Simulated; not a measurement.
Reactions of C3H6AlFSi, SMILES `C#C[SiH2][CH](F)[AlH2]`.

Computed with an electronic-structure code on PBE0-D4/def2-TZVP structures; ΔE is electronic, products minus reactants. CCSD(T)/CBS is the MP2 limit (def2-TZVPP, def2-QZVPP) plus CCSD(T) − MP2 in def2-TZVPP, frozen cores. This one scheme is used for every species. DFT in def2-TZVPP. For Ga, Ge outer-core shells are correlated without core-valence functions, which leaves a few kJ/mol of doubt a bond. Scalar relativity is left out up to krypton. Each species was taken in one conformer, which may not be the lowest. Close contacts that the SMILES don't draw, and that count in the energies: Al···F 1.96 Å in `F[CH](F)[AlH2]`.

| reaction | CCSD(T)/CBS(def2) (kJ/mol) |
| --- | --- |
| `C#C[SiH2][CH](F)[AlH2]` + disilane → `F[CH]([AlH2])[SiH2][SiH3]` + `C#C[SiH3]` | ? |
| `C#C[SiH2][CH](F)[AlH2]` + ethanol → `C#COCC` + `F[CH]([AlH2])[SiH3]` | 141 |
| `C#C[SiH2][CH](F)[AlH2]` + H–F → `F[CH](F)[AlH2]` + `C#C[SiH3]` | 77 |
| `C#C[SiH2][CH](F)[AlH2]` + acetylene → `C#C[SiH2]C#C` + `F[CH2][AlH2]` | ? |
| `C#C[SiH2][CH](F)[AlH2]` + NH₃ → `C#C[SiH2]N` + `F[CH2][AlH2]` | -34 |
| `C#C[SiH2][CH](F)[AlH2]` + `[SiH3][SiH2][GaH2]` → `C#C[SiH2][GaH2]` + `F[CH]([AlH2])[SiH2][SiH3]` | 33 |
| `C#C[SiH2][CH](F)[AlH2]` → `C#C[SiH2][AlH2]` + `[CH]F` | 387 |
| `C#C[SiH2][CH](F)[AlH2]` + `CC[SiH3]` → `C#C[SiH2]C[SiH3]` + `C[CH](F)[AlH2]` | ? |
| `C#C[SiH2][CH](F)[AlH2]` + `[SH][GaH2]` → `F[CH]([AlH2])[SiH3]` + `C#[C][GaH][SH]` | 15 |
| `C#C[SiH2][CH](F)[AlH2]` + `C[BH][GeH3]` → `C#C[SiH2][GeH3]` + `CB[CH](F)[AlH2]` | -45 |

(1) Fill in the missing values. (Best estimate.)

Largest T1 diagnostic: 0.018, for `[CH]F`.

Answers

(1) Computed: `C#C[SiH2][CH](F)[AlH2]` + disilane → `F[CH]([AlH2])[SiH2][SiH3]` + `C#C[SiH3]`: +22.7 kJ/mol; `C#C[SiH2][CH](F)[AlH2]` + acetylene → `C#C[SiH2]C#C` + `F[CH2][AlH2]`: -20.2 kJ/mol; `C#C[SiH2][CH](F)[AlH2]` + `CC[SiH3]` → `C#C[SiH2]C[SiH3]` + `C[CH](F)[AlH2]`: -9.5 kJ/mol.

Wall times of runs on species here (2 to 13 atoms): PBE0-D4/def2-TZVPP single point (26 runs), 0.15 to 6.5 s each; PBE0-D4/def2-TZVP relaxation (26 runs), 0.76 s to 2.5 min each; MP2/def2-QZVPP single point (22 runs), 4.9 to 41 s each; PBE0-D4/def2-TZVP vibrational analysis (21 runs), 1.2 s to 4.6 min each. They ran on 2 to 4 threads of various AMD EPYC, Arm Neoverse and Intel Xeon processors (where recorded). Some hosts were shared, so the times are rough. The program was a development build.
